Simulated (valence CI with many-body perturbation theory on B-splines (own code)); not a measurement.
# Db73+ in brief

Calculated by configuration interaction combined with many-body perturbation theory (CI+MBPT): four valence electrons over a frozen Dirac-Fock core [Ar] 3d10, a basis of 11 s, 11 p, 10 d, 8 f, 5 g, 2 h functions for each j, with the one-electron correlation potential Σ1 (screened to all orders), the two-electron term Σ2, the three-electron term Σ3, Breit, model QED; selected single and double excitations, second order for the rest, scaled by the run's own slope (own B-spline code, finite nucleus).

No measured spectrum was set against this ion. As an estimate, large intervals hold to a few tenths of a per cent, small ones and those within an open d or f shell to about a per cent. Among the levels kept, up to 610 cm⁻¹ of a level comes from second order outside the variational space, and about a tenth of that is noise between levels of different J, which matters for small intervals.

Levels are named by their leading jj configuration (3d3/2^4 stands for four electrons in 3d with j = 3/2), which in mixed levels can hold well under half, so a name can repeat and another be missing.

Rates and lifetimes use the calculated energies. Strong lines usually hold to 10 to 20 %, long lifetimes can be off by a factor of two.

(1) What is the ground level?

(2) How well does LS coupling describe the low levels?

(3) Name the longest-lived excited levels whose lifetime is computed, and their main decay.

(4) Where does the other parity begin?

(5) What is the ionisation energy?

Results:

(1) (4s^2 4p1/2^2) J=0, composition 68 % 4s²4p² ³P + 32 % 4s²4p² ¹S.

(2) Among the lowest 20 levels the leading LS term, summed over configurations, holds 54 % on average. For single configurations the figures are 53 % in LS and 99 % in jj coupling. Terms mix most in the J = 2 level at 1253.7 eV, where the leading one holds 26 %.

(3) (4s^2 4p1/2 4p3/2) J=2 at 652.6 eV lives 3.48 ns, mostly by E2 to (4s^2 4p1/2^2) J=0; (4s^2 4p1/2 4p3/2) J=1 at 646.0 eV lives 660 ps, mostly by M1 to (4s^2 4p1/2^2) J=0.

(4) At (4s 4p1/2^2 4p3/2) J=2, 835.0 eV.

(5) 6280.8 eV; NIST lists 6280 ± 90 eV (theoretical).

The run behind this took 2.5 min (wall time) on one thread of Arm Neoverse V1. The host was shared with other jobs, which can slow a run.
